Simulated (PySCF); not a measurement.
## Nuclear quadrupole coupling in `CO[Si@H](CCl)[SiH2]CCl`

Species: C3H10Cl2OSi2.
Geometry (GFN2-xTB, Å), atoms numbered from 1 in this order:
```
atom  x, y, z in Å
C1    -2.526   -1.355   -0.237
O2    -1.780   -0.784    0.796
Si3   -0.454    0.156    0.779
C4    -0.923    1.916    0.130
Cl5    0.538    2.936   -0.012
Si6    1.232   -0.639   -0.603
C7     2.934   -0.017    0.008
Cl8    3.181   -0.608    1.676
H9    -1.885   -1.926   -0.912
H10   -3.047   -0.586   -0.812
H11   -3.262   -2.022    0.213
H12   -0.280    0.240    2.224
H13   -1.373    1.898   -0.862
H14   -1.600    2.444    0.799
H15    1.329   -2.107   -0.647
H16    1.143   -0.209   -2.013
H17    3.004    1.067    0.047
H18    3.762   -0.396   -0.584
```

Field gradients from the PBE0/pcSseg-1 density (PySCF, non-relativistic), principal values in atomic units, ordered |Vxx| ≤ |Vyy| ≤ |Vzz|:

```tsv
atom	Vxx	Vyy	Vzz
O2	-0.5931	-1.1388	1.7318
Cl5	-1.8831	-2.0640	3.9470
Cl8	-1.9520	-2.0578	4.0098
```

Question: Find the asymmetry η = (Vxx − Vyy)/Vzz and the couplings χ = eQV/h (234.96 MHz × Q in barn × V in au), with Q(17O) = −0.0256 b, Q(35Cl) = −0.0817 b.

Answer: 
```tsv
atom	environment	nucleus	η	χzz (MHz)	χxx (MHz)	χyy (MHz)
O2	silyl ether oxygen	17O	0.32	-10.42	3.57	6.85
Cl5	alkyl chlorine	35Cl	0.05	-75.77	36.15	39.62
Cl8	alkyl chlorine	35Cl	0.03	-76.97	37.47	39.50
```

The gradient is axial or nearly so (η below 0.05) at Cl8. 

Question: What is Vzz at Cl5 in SI units (1 au = 9.71736 × 10²¹ V/m²)?

Answer: 3.9470 au = 38.355 × 10²¹ V/m².

Question: What couplings would deuterons (Q(2H) = 0.00286 b) have in place of the hydrogens, at this geometry?

Answer: 
```json
{"atom": "H9", "bonded to": "C1", "bond length (Å)": "1.093", "Vzz (au)": "0.2966", "η": "0.09", "χzz (kHz)": "199"}
{"atom": "H10", "bonded to": "C1", "bond length (Å)": "1.093", "Vzz (au)": "0.2973", "η": "0.08", "χzz (kHz)": "200"}
{"atom": "H11", "bonded to": "C1", "bond length (Å)": "1.090", "Vzz (au)": "0.3011", "η": "0.07", "χzz (kHz)": "202"}
{"atom": "H12", "bonded to": "Si3", "bond length (Å)": "1.458", "Vzz (au)": "0.1652", "η": "0.02", "χzz (kHz)": "111"}
{"atom": "H13", "bonded to": "C4", "bond length (Å)": "1.090", "Vzz (au)": "0.3079", "η": "0.08", "χzz (kHz)": "207"}
{"atom": "H14", "bonded to": "C4", "bond length (Å)": "1.089", "Vzz (au)": "0.3096", "η": "0.08", "χzz (kHz)": "208"}
{"atom": "H15", "bonded to": "Si6", "bond length (Å)": "1.472", "Vzz (au)": "0.1578", "η": "0.03", "χzz (kHz)": "106"}
{"atom": "H16", "bonded to": "Si6", "bond length (Å)": "1.477", "Vzz (au)": "0.1545", "η": "0.03", "χzz (kHz)": "104"}
{"atom": "H17", "bonded to": "C7", "bond length (Å)": "1.087", "Vzz (au)": "0.3088", "η": "0.07", "χzz (kHz)": "207"}
{"atom": "H18", "bonded to": "C7", "bond length (Å)": "1.087", "Vzz (au)": "0.3134", "η": "0.07", "χzz (kHz)": "211"}
```

The structure is a single GFN2-xTB conformer in the gas phase; no vibrational or solvent corrections. GFN2-xTB bond lengths can be off by several hundredths of an ångström, more for odd bonds, and the gradients follow them. With so small a basis the couplings can be 20 % off.

The run behind these numbers computed NMR shieldings as well. On an Arm Neoverse N1 with one thread, on a shared host, this took 82 s of wall time and 0.95 GiB of memory at its peak.
